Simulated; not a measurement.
Exchange energies: the exact (Fock) value of the Kohn-Sham orbitals and density-functional approximations, as 100 (|E| - |E exact|)/|E exact|, negative where the magnitude is too small. Species: Ca [Ar] 4s2; Po+ [Hg] 6p3. All-electron calculation, non-relativistic Kohn-Sham, exchange-only LDA, spin-polarised, spherical densities, point nucleus. Program: a radial shooting solver on a logarithmic mesh with Libxc functionals. Every spin shell is full or empty, so the densities are truly spherical. Functionals are evaluated on that one density, not self-consistently.

| functional | Ca | Po+ |
|---|---|---|
| exact (hartree) | -35.0987 | -372.797 |
| LDA | -7.34 | -3.74 |
| B88 | +0.04 | +0.04 |
| PBE | -0.47 | -0.36 |
| PW91 | -0.04 | +0.02 |
| PW86 | +0.47 | -0.43 |
| WC | -1.40 | -0.63 |
| SOGGA | -3.27 | -1.79 |
| G96 | +0.14 | +0.45 |
| APBE | +0.61 | +0.21 |
| TPSS | +0.18 | -0.46 |
| revTPSS | -0.54 | -0.92 |
| SCAN | +0.28 | +0.03 |
| MS2 | +0.01 | -0.69 |
| Tao-Mo | -0.22 | -0.85 |
| TASK | -3.07 | -1.79 |

Cost: of two timed runs behind this, the shorter needed 0.2 s of wall time and the longer 0.44 s, on one thread (processor not recorded).
